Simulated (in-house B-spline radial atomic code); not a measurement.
# Solving the quasi-particle equation for 6p up of Rn³⁺

Configuration [Xe] 4f14 5d10 6s2 6p3, highest spin, start Hartree-Fock. Computed with a B-spline radial code for spherical atoms: all electrons, scalar-relativistic (spin-free one-electron X2C), finite nucleus, each spin shell either full or empty, empty states to l = 9 with an (l + 1/2)⁻⁴ tail; G0W0 by contour deformation at full frequency.

Without the two-electron picture change, the correlation of inner shells comes somewhat too large for so heavy an element.

Spin-orbit coupling, left out, splits p levels strongly here.

Spin-orbit coupling splits this shell strongly; the level is its average.

At the mean-field level ε = -40.718 eV the matrix elements are Σx = -21.551 eV, v_xc = -21.551 eV and Σc(ε) = -0.758 eV, and the slope of the correlation self-energy is dΣc/dω = -0.0314. The quasi-particle energy solves E = ε + Σx − v_xc + Σc(E).

Question: What does the linearised equation give?

Answer: Z = 1/(1 − dΣc/dω) = 1/1.0314 = 0.9696. The first-order shift is Σx − v_xc + Σc(ε) = -21.551 − (-21.551) + (-0.758) = -0.758 eV, so E ≈ ε + Z × shift = -40.718 + 0.9696 × (-0.758) = -41.453 eV.

Question: How does that compare with the full solution and with static screening?

Answer: Solving the equation at full frequency dependence gives E = -41.453 eV, where Σc = -0.735 eV and the weight is 0.969; the linearised value is off by 0 meV. Leaving Z out would give -41.476 eV. Static COHSEX puts -2.131 eV in place of Σc and gives -42.849 eV, 1.40 eV deeper.

Timing: the run behind this took 13 s on one thread of Intel Xeon Platinum 8259CL (Skylake/Cascade Lake). The host was shared with other jobs, which can slow a run.
